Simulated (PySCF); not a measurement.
Species: C5H9N2O (charge +1).
SMILES with atom numbers: `[NH2:1]/[C:2]([OH:3])=[CH:4]\[CH:5]=[CH:6]/[CH:7]=[NH2+:8]` (hydrogens: H9, H10 on N1; H11 on O3; H12 on C4; H13 on C5; H14 on C6; H15 on C7; H16, H17 on N8)
Bond orders are those of one Lewis drawing.

Method: B3LYP/def2-SV(P) geometry optimisation, gas phase in PySCF; density fitting, grid level 1; the optimiser is geomeTRIC in internal coordinates, started from a GFN2-xTB structure.

Step 0: E = -10343.7696 eV
```
atom  x, y, z in Å  |  force x, y, z in eV/Å
N1     -2.0885   -0.1642   -1.8628   -0.190  -0.019  -0.089
C2     -2.0304   -0.1733   -0.5318    0.179   0.023  -0.040
O3     -3.1442   -0.2729    0.1613   -0.114  -0.033   0.389
C4     -0.8493   -0.0803    0.2159   -0.076  -0.005  -0.036
C5      0.4247    0.0172   -0.3019   -0.284  -0.028   0.268
C6      1.6194    0.1186    0.4135    0.169   0.009  -0.221
C7      1.7330    0.1580    1.7847    0.050   0.005  -0.119
N8      2.8874    0.2592    2.4224    0.015   0.003   0.123
H9     -2.9640   -0.2320   -2.3588   -0.275  -0.026  -0.234
H10    -1.2520   -0.0844   -2.4155    0.298   0.033  -0.268
H11    -3.9503   -0.3341   -0.3728   -0.264  -0.017  -0.154
H12    -1.0093   -0.0953    1.2815   -0.136  -0.008   0.517
H13     0.5418    0.0143   -1.3783    0.112   0.006  -0.524
H14     2.5330    0.1736   -0.1617    0.438   0.033  -0.302
H15     0.8521    0.1094    2.4096   -0.353  -0.017   0.382
H16     3.7539    0.3101    1.9064    0.383   0.025  -0.111
H17     2.9355    0.2881    3.4278    0.048   0.015   0.418
```

Question: Estimate the geometry and energy of step 1. (The exact step hangs on the optimiser's Hessian estimate; all steps are aligned on step 0, rigid shifts and turns removed.)

Answer: E = -10343.8260 eV, largest force 0.137 eV/Å
```
atom  x, y, z in Å  |  force x, y, z in eV/Å
N1     -2.1124   -0.1642   -1.8844    0.049   0.002  -0.039
C2     -2.0438   -0.1753   -0.5455   -0.124  -0.007   0.006
O3     -3.1667   -0.2846    0.1503    0.010  -0.005  -0.019
C4     -0.8686   -0.0789    0.2269    0.007   0.001   0.080
C5      0.4166    0.0184   -0.2838    0.034  -0.002  -0.133
C6      1.6428    0.1212    0.4032    0.045   0.005  -0.015
C7      1.7715    0.1646    1.7834   -0.048  -0.001   0.107
N8      2.9221    0.2597    2.4462    0.060   0.008   0.012
H9     -2.9943   -0.2371   -2.3845   -0.001  -0.010   0.018
H10    -1.2758   -0.0797   -2.4533   -0.011   0.007   0.016
H11    -3.9771   -0.3411   -0.3902    0.023   0.002   0.006
H12    -1.0563   -0.0945    1.3036   -0.003  -0.001  -0.032
H13     0.5321    0.0141   -1.3775   -0.014  -0.001   0.049
H14     2.5550    0.1717   -0.2010   -0.021   0.003  -0.007
H15     0.8831    0.1233    2.4258    0.038  -0.001  -0.035
H16     3.8157    0.3046    1.9586   -0.021   0.000   0.002
H17     2.9490    0.2897    3.4619   -0.024   0.000  -0.018
```

The energy changes by -0.0564 eV. The first-order estimate −F·Δx gives -0.1162 eV and the mean of the old and new forces, exact on a quadratic surface, -0.0568 eV. The step makes an angle of 62° with the force vector and moves no atom by more than 0.081 Å.

What follows is the cost of the whole optimisation. Hardware: Arm Neoverse V2, one thread, no GPU, shared host. Cost: 31 s wall, 0.60 GiB resident at most.
